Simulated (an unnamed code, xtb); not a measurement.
One start, two levels: Si(Me)3(OH) (intended: SMILES C[Si](C)(C)O), bond Si2-C3 stretched by 1.4 A.

```xyz
15

C     -1.8690    -0.5797    -0.3815
Si    -0.3021     0.2455     0.3322
C      2.3297    -1.7202     0.0429
C     -0.0240     1.9183    -0.5420
O     -0.4471     0.4534     1.9544
H     -1.7652    -0.7875    -1.4408
H     -2.7467     0.0501    -0.2590
H     -2.0724    -1.5225     0.1179
H      3.2133    -1.2560     0.4699
H      2.5431    -1.9462    -0.9972
H      2.1716    -2.6609     0.5604
H      0.1390     1.7901    -1.6071
H     -0.8768     2.5805    -0.4238
H      0.8455     2.4304    -0.1384
H     -1.1392     1.0044     2.3126
```
Charge 0, spin multiplicity 1.

With GFN2-xTB as run in xtb 6.7.1 the first stationary point (minimum) lies 3.58 eV below the start; the intended bonds are there; point group Cs.

Question: What does PBE0/def2-TZVP, restricted as run in the unnamed code give from the same start?

Answer: The same connectivity: the first stationary point (minimum) lies 4.06 eV below the start; the intended bonds are there; point group Cs.
Bonds (Å): C1–Si2 1.872, C1–H6 1.094, C1–H7 1.094, C1–H8 1.093, Si2–C3 1.863, Si2–C4 1.872, Si2–O5 1.660, C3–H9 1.093, C3–H10 1.093, C3–H11 1.093, C4–H12 1.094, C4–H13 1.094, C4–H14 1.093, O5–H15 0.957; angles (°): Si2–C1–H6 111.1, Si2–C1–H7 111.5, Si2–C1–H8 111.0, H6–C1–H7 107.4, H6–C1–H8 107.9, H7–C1–H8 107.8, C1–Si2–C3 111.0, C1–Si2–C4 109.3, C1–Si2–O5 110.3, C3–Si2–C4 111.0, C3–Si2–O5 104.7, C4–Si2–O5 110.3, Si2–C3–H9 110.8, Si2–C3–H10 111.2 (the first ones only).  Bonds are judged by distance (1.2 times the sum of covalent radii, 1.32 for bridging hydrogen, 1.5 where pieces are held stiffly; atoms across a flat four-ring of two O, N, S or halogen bridges, and doubly bridged s-block atoms, are not joined).
